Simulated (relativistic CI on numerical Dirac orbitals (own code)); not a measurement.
**Slater and spin-orbit integrals, Pa XXXVI**

Calculated at this level of theory: Dirac-Coulomb-Breit CI, separate exchange-only KLI orbitals for each configuration, model QED (radiative potential, 1s self-energy scaled to tabulated hydrogen-like ionisation energies), unscaled Slater integrals (own radial code, finite nucleus).

Slater integrals F^k, G^k are unscaled and averaged over j, outside the closed core [Ar] 3d10; ζ comes from projecting the Hamiltonian with its Breit term on Σ l·s of the shell.

- 4s²4p⁶4d¹⁰4f¹⁰: F^2(4f,4f) = 316560, F^4(4f,4f) = 206190, F^6(4f,4f) = 150730, ζ(4f) = 26411 cm⁻¹; <r>(4f) = 0.3307, <r^2>(4f) = 0.1255 (bohr units).
- 4s²4p⁶4d⁹4f¹¹: ζ(4d) = 140830, F^2(4f,4f) = 316110, F^4(4f,4f) = 205870, F^6(4f,4f) = 150490, F^2(4d,4f) = 289040, F^4(4d,4f) = 187880, G^1(4d,4f) = 305670, G^3(4d,4f) = 207440, G^5(4d,4f) = 151380, ζ(4f) = 26227 cm⁻¹; <r>(4d) = 0.3464, <r^2>(4d) = 0.1375, <r>(4f) = 0.3311, <r^2>(4f) = 0.1258 (bohr units).
- 4s²4p⁶4d¹⁰4f⁹5s: F^2(4f,4f) = 319090, F^4(4f,4f) = 207950, F^6(4f,4f) = 152050, ζ(4f) = 26884, G^3(4f,5s) = 44121 cm⁻¹; <r>(4f) = 0.3285, <r^2>(4f) = 0.1238, <r>(5s) = 0.5913, <r^2>(5s) = 0.39 (bohr units).

Averages of the first 10 configurations, taken without configuration mixing, which lowers the lowest level and can move excited configurations by several eV; other configurations of the list can lie among them:

```json
{"Configuration": "4s²4p⁶4d¹⁰4f¹⁰", "Parity": "even", "States": "1001", "Average energy above the lowest level (eV)": "32.4"}
{"Configuration": "4s²4p⁶4d⁹4f¹¹", "Parity": "odd", "States": "3640", "Average energy above the lowest level (eV)": "387.3"}
{"Configuration": "4s²4p⁶4d¹⁰4f⁹5s", "Parity": "odd", "States": "4004", "Average energy above the lowest level (eV)": "255.2"}
{"Configuration": "4s²4p⁶4d⁸4f¹²", "Parity": "even", "States": "4095", "Average energy above the lowest level (eV)": "745.0"}
{"Configuration": "4s²4p⁶4d¹⁰4f⁸5s²", "Parity": "even", "States": "3003", "Average energy above the lowest level (eV)": "491.4"}
{"Configuration": "4s²4p⁵4d¹⁰4f¹¹", "Parity": "even", "States": "2184", "Average energy above the lowest level (eV)": "749.7"}
{"Configuration": "4s4p⁶4d¹⁰4f¹¹", "Parity": "odd", "States": "728", "Average energy above the lowest level (eV)": "1065.6"}
{"Configuration": "4s²4p⁴4d¹⁰4f¹²", "Parity": "even", "States": "1365", "Average energy above the lowest level (eV)": "1467.7"}
{"Configuration": "4s²4p⁶4d¹⁰4f⁹6s", "Parity": "odd", "States": "4004", "Average energy above the lowest level (eV)": "737.4"}
{"Configuration": "4p⁶4d¹⁰4f¹²", "Parity": "even", "States": "91", "Average energy above the lowest level (eV)": "2102.0"}
```

Timing: the run behind this needed 2.5 s (wall time) on one thread (processor not recorded).
